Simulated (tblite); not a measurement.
Species: C5H11FO2Si.
Numbering: `[CH3:1]/[C:2](=[CH:3]/[CH2:4][OH:5])[O:6][SiH2:7][CH2:8][F:9]` (hydrogens: H10, H11, H12 on C1; H13 on C3; H14, H15 on C4; H16 on O5; H17, H18 on Si7; H19, H20 on C8)

Computed with GFN2-xTB (tblite), gas phase: L-BFGS steps from a force-field or distance-geometry start until the largest atomic force falls under 0.01 eV/Å.

Step 36: E = -841.6349 eV
```
atom  x, y, z in Å  |  force x, y, z in eV/Å
C1     -0.4437   -2.4272    0.7108    0.003   0.005   0.001
C2     -0.6866   -1.0466    0.1841    0.004  -0.011   0.017
C3     -1.6008   -0.2071    0.6568    0.041   0.020   0.000
C4     -1.8328    1.1838    0.1336   -0.002  -0.022  -0.013
O5     -1.4948    2.1897    1.0647    0.002  -0.054   0.008
O6      0.1019   -0.7271   -0.8881   -0.019  -0.008   0.003
Si7     1.6568   -0.3660   -1.1195   -0.038   0.013   0.013
C8      1.9723    1.4885   -0.7224   -0.007   0.009  -0.005
F9      1.6061    1.7667    0.5873    0.017   0.002   0.007
H10     0.5805   -2.5057    1.0739   -0.004   0.006   0.009
H11    -0.5649   -3.1470   -0.0978   -0.007  -0.010   0.024
H12    -1.1299   -2.6662    1.5169   -0.001   0.018  -0.024
H13    -2.2050   -0.5106    1.4986    0.023   0.034  -0.044
H14    -1.2790    1.3221   -0.8045    0.001   0.002  -0.002
H15    -2.8989    1.3255   -0.0673   -0.010   0.011  -0.002
H16    -0.5498    2.1325    1.2517    0.008  -0.006  -0.001
H17     1.8066   -0.5834   -2.5474   -0.021   0.003  -0.046
H18     2.5541   -1.1471   -0.2709    0.030  -0.015   0.027
H19     1.3805    2.1631   -1.3468   -0.008   0.003   0.002
H20     3.0221    1.7726   -0.8167   -0.012   0.002   0.025
```

Step 37: E = -841.6354 eV
```
atom  x, y, z in Å  |  force x, y, z in eV/Å
C1     -0.4442   -2.4280    0.7129   -0.001   0.013   0.002
C2     -0.6862   -1.0480    0.1840   -0.005   0.000   0.012
C3     -1.5993   -0.2068    0.6559    0.019   0.009  -0.006
C4     -1.8318    1.1836    0.1322    0.008  -0.021  -0.008
O5     -1.4920    2.1881    1.0644   -0.001  -0.056   0.003
O6      0.1014   -0.7284   -0.8884   -0.005  -0.012  -0.011
Si7     1.6557   -0.3653   -1.1208   -0.033   0.029   0.001
C8      1.9716    1.4894   -0.7213   -0.009   0.014  -0.007
F9      1.6059    1.7696    0.5884    0.022  -0.007  -0.008
H10     0.5794   -2.5051    1.0777   -0.004   0.000   0.009
H11    -0.5652   -3.1504   -0.0936   -0.005  -0.002   0.027
H12    -1.1322   -2.6630    1.5187    0.004   0.010  -0.022
H13    -2.2063   -0.5091    1.4955    0.023   0.026  -0.027
H14    -1.2769    1.3213   -0.8052   -0.001   0.008  -0.009
H15    -2.8981    1.3254   -0.0692    0.006   0.013   0.004
H16    -0.5477    2.1257    1.2541    0.000  -0.001  -0.003
H17     1.8077   -0.5757   -2.5504   -0.029   0.000  -0.029
H18     2.5526   -1.1485   -0.2749    0.038  -0.021   0.033
H19     1.3784    2.1628   -1.3466    0.007  -0.001   0.013
H20     3.0221    1.7733   -0.8165   -0.034   0.000   0.026
```

Q: Estimate the geometry and energy of step 38. (The exact step hangs on the optimiser's Hessian estimate; all steps are aligned on step 37, rigid shifts and turns removed.)

A: E = -841.6358 eV, largest force 0.045 eV/Å
```
atom  x, y, z in Å  |  force x, y, z in eV/Å
C1     -0.4446   -2.4283    0.7145   -0.002   0.015   0.004
C2     -0.6859   -1.0492    0.1841   -0.006   0.008  -0.002
C3     -1.5978   -0.2064    0.6550   -0.003  -0.004  -0.013
C4     -1.8309    1.1830    0.1308    0.015  -0.012  -0.006
O5     -1.4900    2.1858    1.0644   -0.002  -0.043   0.005
O6      0.1009   -0.7298   -0.8887    0.009  -0.014  -0.023
Si7     1.6544   -0.3645   -1.1218   -0.012   0.023  -0.009
C8      1.9709    1.4901   -0.7205   -0.011   0.011  -0.004
F9      1.6063    1.7717    0.5893    0.020  -0.013  -0.012
H10     0.5785   -2.5047    1.0807   -0.002  -0.003   0.010
H11    -0.5655   -3.1531   -0.0899   -0.003   0.004   0.023
H12    -1.1340   -2.6602    1.5197    0.002   0.002  -0.012
H13    -2.2070   -0.5073    1.4927    0.016   0.015  -0.003
H14    -1.2753    1.3210   -0.8058   -0.003   0.012  -0.017
H15    -2.8975    1.3255   -0.0706    0.019   0.011   0.006
H16    -0.5461    2.1204    1.2558   -0.004   0.001  -0.006
H17     1.8078   -0.5700   -2.5534   -0.036   0.000  -0.001
H18     2.5522   -1.1499   -0.2774    0.030  -0.013   0.023
H19     1.3767    2.1625   -1.3462    0.014   0.001   0.017
H20     3.0216    1.7738   -0.8159   -0.040   0.000   0.021
```

The energy changes by -0.0004 eV. The first-order estimate −F·Δx gives -0.0006 eV and the mean of the old and new forces, exact on a quadratic surface, -0.0004 eV. The step makes an angle of 72° with the force vector and moves no atom by more than 0.006 Å.

What follows is the cost of the whole relaxation. Hardware: one thread of an Arm Neoverse V2 (shared host). Cost: 0.77 s wall.
